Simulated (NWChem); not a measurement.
# AlH5S; SMILES of its parts S.[AlH3]

```xyz
7

Al     0.0273    -1.3916     0.0123
H      1.5402    -1.6246     0.4631
H     -1.1402    -1.4963     1.0951
H     -0.3453    -1.5739    -1.5308
S      0.1600     1.2099     0.0480
H      0.9222     1.4140    -1.0470
H     -0.9887     1.5047    -0.5964
```
Atoms are numbered in this order, from 1.

Computed with NWChem. All runs use the structure optimised with B3LYP/6-31G* (spherical d). Core excitations by TDA in a window of 1s orbitals, non-relativistic and unshifted: absolute energies depend strongly on the exact-exchange share.

For level Al K edge, BHandHLYP/def2-TZVP:

first 1s excitation (eV): 1545.0
dipole oscillator strength of the first: 0.0082
first state with f > 0.002 (eV): 1545.0
dipole oscillator strength of that state: 0.0082

Problem. Estimate the same quantities for level S K edge, BHandHLYP/cc-pVTZ.

Solution. 
* **first 1s excitation (eV)**: 2446.9
* **dipole oscillator strength of the first**: 0.0056
* **first state with f > 0.002 (eV)**: 2446.9
* **dipole oscillator strength of that state**: 0.0056
